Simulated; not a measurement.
cis-Ni(NCS)2(en)2 (C6H16N6NiS2). The state is a triplet with charge 0. Geometry PBE-D4/def2-SVP; atoms count from 1.

Cartesian coordinates in Å:
```
C -2.038 2.526 -0.062
C -1.682 -1.443 2.376
C 1.098 2.223 -1.176
C 1.679 2.159 0.239
C -0.451 -2.517 -1.003
C 0.511 -2.691 0.175
N -2.031 1.340 -0.268
N -1.035 -0.448 2.174
N 0.479 0.926 -1.531
N 0.615 1.737 1.152
N -1.439 -1.497 -0.641
N 1.101 -1.386 0.549
Ni -0.452 0.131 0.281
S -1.913 4.121 0.244
S -2.528 -2.826 2.521
H 1.144 0.323 -2.033
H -0.327 1.079 -2.150
H 1.879 2.539 -1.902
H 0.304 2.998 -1.183
H 2.505 1.414 0.284
H 2.123 3.148 0.496
H -0.076 2.501 1.273
H 0.953 1.487 2.089
H -2.092 -1.872 0.073
H -2.010 -1.180 -1.433
H -0.900 -3.504 -1.257
H 0.102 -2.172 -1.905
H -0.075 -3.066 1.041
H 1.280 -3.457 -0.063
H 2.003 -1.238 0.077
H 1.274 -1.355 1.562
```

Single mean-field runs in def2-TZVP are fitted with def2-universal-jkfit. Another isomer (triplet) lies 0.51 eV lower at PBE0-D4/def2-TZVP; other spin states weren't run for this one.

Estimate the Mulliken populations of the heavy atoms from the PBE0/def2-TZVP orbitals of the program.


```csv
atom,charge (e),spin (α − β),d electrons
C1,-0.02,0.03,–
C2,-0.02,0.03,–
C3,-0.22,0.00,–
C4,-0.11,0.00,–
C5,-0.11,0.00,–
C6,-0.22,0.00,–
N7,-0.25,0.01,–
N8,-0.25,0.01,–
N9,-0.43,0.05,–
N10,-0.41,0.07,–
N11,-0.41,0.07,–
N12,-0.43,0.05,–
Ni13,0.45,1.63,8.45
S14,-0.34,0.03,–
S15,-0.34,0.03,–
```
Mulliken values depend strongly on the basis.

Where does the spin sit?

Summed by element: C 0.06, N 0.26, Ni 1.63, S 0.05, H 0.00, of 2 unpaired in all. Largest on single atoms: Ni13 1.63, N10 0.07, N11 0.07.

And the Mayer bond orders between heavy atoms (over 0.3)?

N7–Ni13 0.45 (2.06 Å); N8–Ni13 0.45 (2.06 Å); N9–Ni13 0.32 (2.19 Å); N10–Ni13 0.40 (2.12 Å); N11–Ni13 0.40 (2.12 Å); N12–Ni13 0.32 (2.19 Å); C1–N7 2.39 (1.20 Å); C1–S14 1.76 (1.63 Å); C2–N8 2.39 (1.20 Å); C2–S15 1.76 (1.63 Å); C3–C4 1.01 (1.53 Å); C3–N9 0.99 (1.48 Å); C4–N10 0.98 (1.46 Å); C5–C6 1.01 (1.53 Å); C5–N11 0.98 (1.46 Å); C6–N12 0.99 (1.48 Å).
